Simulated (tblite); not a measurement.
Species: C₅H₁₃AsSSi.
Bonds: C1–C2 (double), C2–C3, C3–As4, As4–C5, As4–Si6, Si6–S7, S7–C8. Hydrogens: H9, H10 on C1; H11 on C2; H12, H13 on C3; H14, H15, H16 on C5; H17, H18 on Si6; H19, H20, H21 on C8.

Computed with GFN2-xTB (tblite), gas phase: L-BFGS steps from a force-field or distance-geometry start until the largest atomic force falls under 0.01 eV/Å.

Step 143: E = -671.1162 eV
```
atom  x, y, z in Å  |  force x, y, z in eV/Å
C1      1.8396    1.6891   -0.9983   -0.042  -0.061  -0.017
C2      1.4346    0.5353   -1.5035    0.021   0.021   0.009
C3      1.4329   -0.7575   -0.7691   -0.006   0.003  -0.013
As4    -0.4399   -1.3106   -0.3118   -0.020  -0.016  -0.047
C5      0.0508   -2.7267    0.9668   -0.006  -0.008   0.007
Si6    -0.8072    0.2925    1.3400    0.013   0.016   0.047
S7     -1.4699    2.1725    0.5271   -0.027  -0.011   0.016
C8     -2.3463    1.5799   -0.9540    0.006  -0.017  -0.017
H9      1.7862    2.6042   -1.5634    0.029  -0.008   0.022
H10     2.2361    1.7641    0.0025   -0.028  -0.001  -0.028
H11     1.0478    0.4940   -2.5193    0.010  -0.008   0.063
H12     1.8548   -1.5492   -1.3968   -0.005  -0.017  -0.028
H13     2.0216   -0.7016    0.1500   -0.003   0.062  -0.002
H14     0.4196   -3.6022    0.4318    0.015  -0.005   0.002
H15    -0.8256   -3.0310    1.5377   -0.004  -0.002   0.010
H16     0.8200   -2.3959    1.6634    0.008   0.003  -0.005
H17    -1.8582   -0.1453    2.2771    0.007   0.007  -0.037
H18     0.3468    0.6732    2.1610   -0.010   0.018  -0.021
H19    -2.8567    2.4352   -1.3855    0.016  -0.011   0.012
H20    -1.6240    1.1809   -1.6674    0.003   0.007   0.022
H21    -3.0719    0.8162   -0.6779    0.020   0.027   0.004
```

Step 144: E = -671.1171 eV
```
atom  x, y, z in Å  |  force x, y, z in eV/Å
C1      1.8282    1.6917   -1.0016   -0.052  -0.072  -0.020
C2      1.4275    0.5361   -1.5069    0.036   0.021   0.028
C3      1.4255   -0.7557   -0.7712   -0.023  -0.019   0.004
As4    -0.4484   -1.3101   -0.3088    0.015   0.000  -0.024
C5      0.0485   -2.7273    0.9676   -0.002  -0.004   0.005
Si6    -0.8066    0.2933    1.3474    0.013  -0.006   0.049
S7     -1.4810    2.1711    0.5405   -0.018   0.003   0.028
C8     -2.3287    1.5794   -0.9563   -0.003  -0.022  -0.031
H9      1.7755    2.6042   -1.5712    0.033  -0.002   0.033
H10     2.2177    1.7705    0.0020   -0.029  -0.001  -0.044
H11     1.0474    0.4929   -2.5249    0.007  -0.011   0.059
H12     1.8453   -1.5496   -1.3971   -0.005  -0.016  -0.042
H13     2.0158   -0.7024    0.1474   -0.013   0.077  -0.008
H14     0.4141   -3.6030    0.4303    0.015   0.002   0.005
H15    -0.8243   -3.0324    1.5439   -0.007   0.003   0.005
H16     0.8214   -2.3966    1.6605    0.004   0.000  -0.014
H17    -1.8524   -0.1499    2.2877    0.004   0.007  -0.034
H18     0.3484    0.6747    2.1674   -0.012   0.016  -0.031
H19    -2.8463    2.4306   -1.3878    0.020  -0.015   0.015
H20    -1.5905    1.1969   -1.6622   -0.001   0.009   0.016
H21    -3.0462    0.8022   -0.6964    0.017   0.030   0.003
```

Step 145: E = -671.1181 eV
```
atom  x, y, z in Å  |  force x, y, z in eV/Å
C1      1.8156    1.6948   -1.0082   -0.052  -0.069  -0.012
C2      1.4177    0.5369   -1.5103    0.047   0.021   0.042
C3      1.4155   -0.7530   -0.7716   -0.026  -0.037   0.016
As4    -0.4586   -1.3098   -0.3050    0.048   0.013   0.016
C5      0.0459   -2.7293    0.9683    0.004   0.002   0.002
Si6    -0.8068    0.2928    1.3576    0.006  -0.025   0.026
S7     -1.4949    2.1683    0.5582   -0.011   0.008   0.026
C8     -2.3066    1.5789   -0.9588   -0.005  -0.037  -0.034
H9      1.7651    2.6045   -1.5827    0.030  -0.004   0.037
H10     2.2003    1.7794   -0.0028   -0.030  -0.007  -0.054
H11     1.0427    0.4901   -2.5294   -0.001  -0.013   0.039
H12     1.8340   -1.5490   -1.3959   -0.006  -0.010  -0.045
H13     2.0076   -0.6987    0.1461   -0.025   0.080  -0.016
H14     0.4093   -3.6050    0.4286    0.010   0.015   0.008
H15    -0.8225   -3.0354    1.5506   -0.005   0.008  -0.004
H16     0.8231   -2.3980    1.6566   -0.004  -0.004  -0.022
H17    -1.8494   -0.1542    2.2981   -0.003  -0.001  -0.019
H18     0.3493    0.6751    2.1754   -0.006   0.013  -0.032
H19    -2.8334    2.4254   -1.3879    0.018  -0.014   0.007
H20    -1.5491    1.2186   -1.6567   -0.014   0.015   0.021
H21    -3.0136    0.7847   -0.7198    0.024   0.043  -0.002
```

Step 146: E = -671.1188 eV
```
atom  x, y, z in Å  |  force x, y, z in eV/Å
C1      1.8081    1.6939   -1.0073   -0.037  -0.045   0.006
C2      1.4150    0.5361   -1.5124    0.039   0.010   0.035
C3      1.4076   -0.7539   -0.7750   -0.018  -0.047   0.024
As4    -0.4665   -1.3109   -0.3059    0.076   0.023   0.058
C5      0.0456   -2.7296    0.9679    0.007   0.007   0.000
Si6    -0.8042    0.2944    1.3601   -0.009  -0.036  -0.007
S7     -1.5094    2.1668    0.5682    0.018   0.035   0.059
C8     -2.2978    1.5782   -0.9586   -0.013   0.019  -0.019
H9      1.7666    2.6034   -1.5825    0.019  -0.001   0.030
H10     2.1821    1.7800    0.0018   -0.024  -0.012  -0.048
H11     1.0500    0.4896   -2.5341   -0.012  -0.013   0.008
H12     1.8254   -1.5505   -1.3993   -0.006  -0.003  -0.038
H13     1.9998   -0.6987    0.1428   -0.029   0.066  -0.015
H14     0.4085   -3.6066    0.4295    0.002   0.025   0.003
H15    -0.8184   -3.0364    1.5568   -0.003   0.015  -0.011
H16     0.8266   -2.3951    1.6507   -0.010  -0.004  -0.024
H17    -1.8436   -0.1555    2.3008   -0.012  -0.012   0.004
H18     0.3518    0.6845    2.1731    0.004   0.006  -0.028
H19    -2.8251    2.4212   -1.3922    0.011   0.007  -0.004
H20    -1.5306    1.2247   -1.6449    0.041  -0.008  -0.044
H21    -3.0004    0.7813   -0.7291   -0.043  -0.030   0.011
```

Q: Estimate the geometry and energy of step 147. (The exact step hangs on the optimiser's Hessian estimate; all steps are aligned on step 146, rigid shifts and turns removed.)

A: E = -671.1190 eV, largest force 0.119 eV/Å
```
atom  x, y, z in Å  |  force x, y, z in eV/Å
C1      1.7840    1.6996   -1.0224   -0.019  -0.027   0.028
C2      1.3959    0.5357   -1.5168    0.031   0.016   0.021
C3      1.3888   -0.7496   -0.7712    0.009  -0.033   0.011
As4    -0.4813   -1.3089   -0.2937    0.078   0.015   0.088
C5      0.0432   -2.7351    0.9687    0.010   0.010  -0.001
Si6    -0.8072    0.2896    1.3831   -0.027  -0.032  -0.054
S7     -1.5284    2.1596    0.5986   -0.013  -0.022  -0.036
C8     -2.2570    1.5791   -0.9665    0.018  -0.056  -0.003
H9      1.7459    2.6046   -1.6057    0.008  -0.020   0.022
H10     2.1545    1.7985   -0.0134   -0.024  -0.024  -0.035
H11     1.0366    0.4800   -2.5396   -0.022  -0.018  -0.014
H12     1.8053   -1.5486   -1.3945   -0.005   0.006  -0.015
H13     1.9838   -0.6868    0.1445   -0.028   0.051  -0.021
H14     0.4014   -3.6106    0.4239   -0.010   0.039   0.005
H15    -0.8146   -3.0440    1.5663    0.007   0.019  -0.022
H16     0.8321   -2.4030    1.6440   -0.018  -0.006  -0.025
H17    -1.8434   -0.1601    2.3244   -0.022  -0.029   0.030
H18     0.3521    0.6802    2.1895    0.022   0.006  -0.016
H19    -2.8043    2.4162   -1.3872    0.019  -0.013  -0.016
H20    -1.4570    1.2724   -1.6453   -0.072   0.034   0.062
H21    -2.9391    0.7480   -0.7763    0.060   0.083  -0.010
```

The energy changes by -0.0002 eV. The first-order estimate −F·Δx gives -0.0019 eV and the mean of the old and new forces, exact on a quadratic surface, +0.0002 eV. The step makes an angle of 87° with the force vector and moves no atom by more than 0.088 Å.

The cost below is that of the whole relaxation. Hardware: Arm Neoverse V2, one thread, on a shared host. Cost: 1.7 s wall.
